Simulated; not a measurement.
CH4NO (SMILES [NH3+]C=O), charge +1, singlet, geometry from GFN2-xTB.

Input for the program:
Input:
```yaml
crystal:
  periodic: [false, false, false]
  atoms:
    - {symbol: N, position_ang: [-1.07973113, 0.24380716, 0.15769898]}
    - {symbol: C, position_ang: [0.40675026, 0.24389944, -0.26491881]}
    - {symbol: O, position_ang: [1.09476993, -0.62780535, 0.07307325]}
    - {symbol: H, position_ang: [-1.30225326, 1.08418749, 0.71279708]}
    - {symbol: H, position_ang: [-1.69531096, 0.23783329, -0.66989687]}
    - {symbol: H, position_ang: [-1.26948531, -0.59863573, 0.72730400]}
    - {symbol: H, position_ang: [0.62650641, 1.12901100, -0.86917020]}
basis:
  gaussian:
    orbitals: def2-SV_P_.json
total_charge: 1
magnetization: {spin_polarized: false}
correlation: {method: ccsd_t, diis_vectors: 4}
```
The basis file holds def2-SV(P) in the JSON format of the Basis Set Exchange.

Q: What does this run give for the total energy, MP2 correlation energy, number of basis functions, coupled-cluster correlation energy (without the perturbative part), T1 diagnostic?

A: 
The total energy is -169.5887 Eh and the MP2 correlation energy is -0.4643 Eh. The number of basis functions is 50 and the coupled-cluster correlation energy (without the perturbative part) is -0.4861 Eh. The T1 diagnostic is 0.014.
